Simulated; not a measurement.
Results of a calculation; reference values are marked as such.
Exchange energies: the exact (Fock) value of the Kohn-Sham orbitals and density-functional approximations, in hartree. Species: He [He]; Al3+ [Ne]; Cn [Rn] 5f14 6d10 7s2. Code: a radial shooting solver on a logarithmic mesh with Libxc functionals. Model: non-relativistic Kohn-Sham, LDA (Slater exchange, Perdew-Wang correlation), spin-polarised, spherical densities, point nucleus. Every spin shell is full or empty, so the densities are truly spherical. Functionals are evaluated on that one density, not self-consistently.

[
 {"functional": "exact", "He": "-0.997931", "Al3+": "-17.3661", "Cn": "-595.151"},
 {"functional": "LDA", "He": "-0.86174", "Al3+": "-15.872", "Cn": "-575.65"},
 {"functional": "B88", "He": "-1.0008", "Al3+": "-17.364", "Cn": "-595.30"},
 {"functional": "RPBE", "He": "-1.0069", "Al3+": "-17.376", "Cn": "-593.60"},
 {"functional": "AM05", "He": "-0.89422", "Al3+": "-16.087", "Cn": "-576.48"},
 {"functional": "SOGGA", "He": "-0.94220", "Al3+": "-16.706", "Cn": "-585.68"},
 {"functional": "G96", "He": "-1.0037", "Al3+": "-17.387", "Cn": "-597.87"},
 {"functional": "APBE", "He": "-1.0059", "Al3+": "-17.464", "Cn": "-596.08"},
 {"functional": "TPSS", "He": "-1.0043", "Al3+": "-17.418", "Cn": "-592.05"},
 {"functional": "SCAN", "He": "-1.0045", "Al3+": "-17.427", "Cn": "-594.80"},
 {"functional": "MS2", "He": "-1.0067", "Al3+": "-17.399", "Cn": "-590.96"},
 {"functional": "Tao-Mo", "He": "-1.0067", "Al3+": "-17.361", "Cn": "-590.15"}
]

Run times: 3 timed runs behind this took 0.06 to 0.33 s of wall time each, on one thread (processor not recorded).
